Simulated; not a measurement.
Reactions of `[NH2][AlH][BH]F`.

Computed with an electronic-structure code on PBE0-D4/def2-TZVP structures; ΔE is electronic, products minus reactants. CCSD(T)/CBS adds triple-zeta CCSD(T) − MP2 to the extrapolated MP2 energy (def2 sets, frozen cores). This one scheme is used for every species. DFT in def2-TZVPP. B3LYP here is the variant with VWN-RPA as its local correlation; programs differ in this. For Br, Ge outer-core shells are correlated without core-valence functions, which leaves a few kJ/mol of doubt a bond. Scalar relativity is left out up to krypton. Each species was taken in one conformer, which may not be the lowest. Close contacts that the SMILES don't draw, and that count in the energies: Al···F 2.00 Å in `FC[S][AlH2]`; Cl···Al 2.70 Å in `[NH2][AlH][CH2]Cl`; H···B 1.32 Å in `CB[BH][AlH][NH2]`.

| reaction | B3LYP-D4 (kJ/mol) | B2PLYP (kJ/mol) | CCSD(T)/CBS(def2) (kJ/mol) |
| --- | --- | --- | --- |
| `[NH2][AlH][BH]F` + `FC[S][AlH2]` → `FBSCF` + `[NH2][AlH][AlH2]` | -5 | -1 | 3 |
| `[NH2][AlH][BH]F` + `ClC[SiH2]Cl` → `[NH2][AlH][CH2]Cl` + `FB[SiH2]Cl` | -15 | -14 | -12 |
| `[NH2][AlH][BH]F` + `Cl[SiH2][GeH3]` → `F[BH][AlH2]` + `[NH2][GeH2][SiH2]Cl` | 112 | 114 | 113 |
| `[NH2][AlH][BH]F` + `CB[Si]1(N)C=N1` → `CB[BH][AlH][NH2]` + `N[Si]1(F)C=N1` | -53 | -63 | -79 |
| `[NH2][AlH][BH]F` + H₂ → `F[BH][AlH2]` + NH₃ | 83 | 82 | 84 |
| `[NH2][AlH][BH]F` + `NBC[SiH2]Cl` → `[NH2][AlH][CH2][SiH2]Cl` + `NBBF` | -17 | -17 | -18 |
| `[NH2][AlH][BH]F` + `CNC` → `CN[CH2][AlH][NH2]` + `BF` | -26 | -24 | -25 |
| `[NH2][AlH][BH]F` + `N=C=O` → `O=C=NBF` + `[NH2][AlH2]` | -164 | -165 | -157 |
| `[NH2][AlH][BH]F` + `[F][GeH2][CH2][SiH3]` → `[NH2][AlH][GeH2][F]` + `FBC[SiH3]` | -99 | -97 | -90 |
| `[NH2][AlH][BH]F` + HBr → `[NH2][AlH][Br]` + `BF` | -208 | -213 | -212 |

Largest T1 diagnostic: 0.018, for `N=C=O`.

Wall times of runs on species here (2 to 14 atoms): PBE0-D4/def2-TZVPP single point (29 runs), 0.05 to 7.5 s each on 2 to 4 threads; B3LYP-D4/def2-TZVPP single point (29 runs), 0.1 to 11 s each on 2 to 4 threads; CCSD(T)/def2-TZVPP single point (29 runs), 0.1 s to 14 min each on 2 to 4 threads, plus one NVIDIA H100 GPU for one of the runs; PBE0-D4/def2-TZVP vibrational analysis (23 runs), 0.15 s to 4 min each on 2 to 4 threads. They ran on various AMD EPYC, Arm Neoverse and Intel Xeon processors (where recorded). Some hosts and some GPUs were shared, and the program was a development build.
